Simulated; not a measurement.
Reaction (ligand exchange at a Zn–C bond): `[F][Zn][CH2]S` + `OB(O)O` → `OB(O)[O][Zn][F]` + CH₃SH

Calculated with an electronic-structure code (gas phase, PBE0-D4/def2-TZVP geometries, no zero-point term in ΔE). CCSD(T)/CBS adds triple-zeta CCSD(T) − MP2 to the extrapolated MP2 energy (def2 sets, frozen cores). This one scheme is used for every species. DFT in def2-TZVPP. B3LYP here is the variant with VWN-RPA as its local correlation; programs differ in this. Scalar relativity is left out up to krypton. One conformer a species, not always the lowest.

CCSD(T)/CBS gives -43.4 kJ/mol.

Question: Another level gave -35.8 kJ/mol. Which?
A. B3LYP-D4/def2-TZVPP
B. PBE-D4/def2-TZVPP
C. PBE0/def2-TZVPP
D. SCS-MP2/def2-TZVPP

Answer: A. B3LYP-D4 -35.8, PBE-D4 -26.1, SCS-MP2/def2-TZVPP -47.0, PBE0 -31.6 kJ/mol.

Largest T1 diagnostic among the species: 0.016.

From PBE to PBE0 (25 % exact exchange), in def2-TZVPP and without D4, ΔE moves by −5.4 kJ/mol. In def2-TZVPP, CCSD(T) changes the Hartree–Fock value by +15.5 kJ/mol (the triples alone add +2.0 kJ/mol) and MP2 changes it by +19.9 kJ/mol.

CCSD(T)/CBS has its own doubt, a few kJ/mol, so smaller differences from it don't rank the levels.

Wall-clock times of runs on species here (6 to 8 atoms): PBE-D4/def2-TZVPP single point (4 runs), 0.4 to 3 s each on 2 to 4 threads; PBE0-D4/def2-TZVP vibrational analysis (3 runs), 7.5 s to 2.6 min each on 4 threads. They ran on various AMD EPYC, Arm Neoverse and Intel Xeon processors (where recorded). Some hosts were shared with other jobs. The program was a development build.
